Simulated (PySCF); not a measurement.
Isomers of C7H12F2O, mass 150.086 u with the commonest isotopes. Computed with PBE0/pcSseg-1 in PySCF (dipole) on a GFN2-xTB geometry, gas phase. One conformer each, none proved a minimum here; rigid rotors.

Task: Order these by rotational constant A, smallest first.
A. `[F:1][CH:2]([F:3])[O:4][CH:5]1[CH2:6][CH2:7][CH2:8][CH2:9][CH2:10]1` with F1–C2–O4–C5 -58°, C2–O4–C5–C6 100°, O4–C5–C6–C7 176°, C5–C6–C7–C8 -57°, C6–C7–C8–C9 58°, C7–C8–C9–C10 -58°
B. `[CH3:1][CH2:2][C@H:3]([F:4])[C:5]([CH3:6])([CH3:7])[C:8](=[O:9])[F:10]` with C1–C2–C3–F4 -69°, C2–C3–C5–C6 177°, C3–C5–C8–O9 -12°
C. `[CH3:1][CH2:2][O:3][C@@:4]1([F:5])[CH2:6][CH2:7][C@@H:8]([F:9])[CH2:10]1` with C1–C2–O3–C4 -179°, C2–O3–C4–F5 58°, O3–C4–C6–C7 159°, C4–C6–C7–C8 -38°, C6–C7–C8–F9 -88°, C7–C8–C10–C4 -10°
D. `[CH3:1][C:2]([CH3:3])([CH3:4])[C@H:5]([F:6])[CH2:7][C:8](=[O:9])[F:10]` with C2–C5–C7–C8 -160°, C5–C7–C8–O9 19°

Result: B (1871 MHz), D (2335 MHz), C (2417 MHz), A (2672 MHz).

Task: Order these by dipole moment, smallest first.
A. `[CH3:1][CH2:2][O:3][C@@:4]1([F:5])[CH2:6][CH2:7][C@@H:8]([F:9])[CH2:10]1` with C1–C2–O3–C4 -179°, C2–O3–C4–F5 58°, O3–C4–C6–C7 159°, C4–C6–C7–C8 -38°, C6–C7–C8–F9 -88°, C7–C8–C10–C4 -10°
B. `[CH3:1][C:2]([CH3:3])([CH3:4])[C@H:5]([F:6])[CH2:7][C:8](=[O:9])[F:10]` with C2–C5–C7–C8 -160°, C5–C7–C8–O9 19°
C. `[CH3:1][CH2:2][C@H:3]([F:4])[C:5]([CH3:6])([CH3:7])[C:8](=[O:9])[F:10]` with C1–C2–C3–F4 -69°, C2–C3–C5–C6 177°, C3–C5–C8–O9 -12°
D. `[F:1][CH:2]([F:3])[O:4][CH:5]1[CH2:6][CH2:7][CH2:8][CH2:9][CH2:10]1` with F1–C2–O4–C5 -58°, C2–O4–C5–C6 100°, O4–C5–C6–C7 176°, C5–C6–C7–C8 -57°, C6–C7–C8–C9 58°, C7–C8–C9–C10 -58°

Result: A (1.09 D), C (1.56 D), D (1.75 D), B (3.77 D).

Task: Order these by rotational constant B, smallest first.
A. `[CH3:1][CH2:2][C@H:3]([F:4])[C:5]([CH3:6])([CH3:7])[C:8](=[O:9])[F:10]` with C1–C2–C3–F4 -69°, C2–C3–C5–C6 177°, C3–C5–C8–O9 -12°
B. `[F:1][CH:2]([F:3])[O:4][CH:5]1[CH2:6][CH2:7][CH2:8][CH2:9][CH2:10]1` with F1–C2–O4–C5 -58°, C2–O4–C5–C6 100°, O4–C5–C6–C7 176°, C5–C6–C7–C8 -57°, C6–C7–C8–C9 58°, C7–C8–C9–C10 -58°
C. `[CH3:1][C:2]([CH3:3])([CH3:4])[C@H:5]([F:6])[CH2:7][C:8](=[O:9])[F:10]` with C2–C5–C7–C8 -160°, C5–C7–C8–O9 19°
D. `[CH3:1][CH2:2][O:3][C@@:4]1([F:5])[CH2:6][CH2:7][C@@H:8]([F:9])[CH2:10]1` with C1–C2–O3–C4 -179°, C2–O3–C4–F5 58°, O3–C4–C6–C7 159°, C4–C6–C7–C8 -38°, C6–C7–C8–F9 -88°, C7–C8–C10–C4 -10°

Result: C (709.3 MHz), B (770.5 MHz), D (789.2 MHz), A (972.0 MHz).

| SMILES | point group | Ia (u·Å²) | Ib (u·Å²) | Ic (u·Å²) | κ | μa (D) | μb (D) | μc (D) |
| --- | --- | --- | --- | --- | --- | --- | --- | --- |
| CC[C@H](F)C(C)(C)C(=O)F | C1 | 270.11 | 519.96 | 636.17 | -0.67 | 0.56 | 1.25 | 0.75 |
| FC(F)OC1CCCCC1 | C1 | 189.12 | 655.95 | 754.04 | -0.90 | 1.66 | 0.14 | 0.52 |
| CCO[C@@]1(F)CC[C@@H](F)C1 | C1 | 209.13 | 640.40 | 713.73 | -0.91 | 0.47 | 0.04 | 0.98 |
| CC(C)(C)[C@H](F)CC(=O)F | C1 | 216.47 | 712.53 | 742.09 | -0.97 | 2.90 | 2.40 | 0.22 |

Timing: 4 timed runs behind this (PBE0/pcSseg-1 NMR shielding; inputs of 22 atoms) took 47 to 86 s of wall time each, on one thread of various Arm Neoverse and Intel Xeon processors (where recorded). Some hosts were shared with other jobs, which can slow a run.
